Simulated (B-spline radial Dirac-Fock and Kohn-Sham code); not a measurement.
**The N6-O45O45 Auger spectrum of Cm**

System: the free curium atom, configuration 1s2 2s2 2p6 3s2 3p6 3d10 4s2 4p6 4d10 4f14 5s2 5p6 5d10 5f7 6s2 6p6 6d1 7s2.

The computed values come from a radial finite-basis atomic code: relaxed Dirac-Fock hole states (ΔSCF) with Breit and QED corrections and a finite nucleus. The two-hole levels come from diagonalising the Coulomb interaction among the jj configurations; intensities are independent-particle Coulomb rates. Kinetic energies are from the vacuum level. No correlation. Open outer shells are spectators and are not coupled to the holes.

```tsv
kinetic energy (eV)	J	leading jj holes (weight)	leading LS term (weight)
199.1	0	O4O4 (0.97)	¹S0 (0.57)
204.9	2	O4O4 (0.98)	³F2 (0.56)
213.5	4	O4O5 (0.99)	¹G4 (0.89)
214.0	1	O4O5 (1.00)	³P1 (1.00)
215.0	2	O4O5 (0.98)	³P2 (0.51)
217.1	3	O4O5 (1.00)	³F3 (1.00)
221.3	0	O5O5 (0.97)	³P0 (0.57)
225.6	2	O5O5 (1.00)	¹D2 (0.49)
227.6	4	O5O5 (0.99)	³F4 (0.89)
```

The intensity is shared as follows: 213.5 eV 45.4 %, 204.9 eV 21.1 %, 199.1 eV 8.8 %, 217.1 eV 8.3 %, 225.6 eV 6.4 %, 227.6 eV 4.0 %, 215.0 eV 3.8 %, 214.0 eV 1.6 %, 221.3 eV 0.6 %.

The strongest line, by its leading LS label ¹G4, lies at 213.5 eV. The mean weight of the leading component is 0.99 in jj and 0.72 in LS coupling, so jj labels describe these levels better.
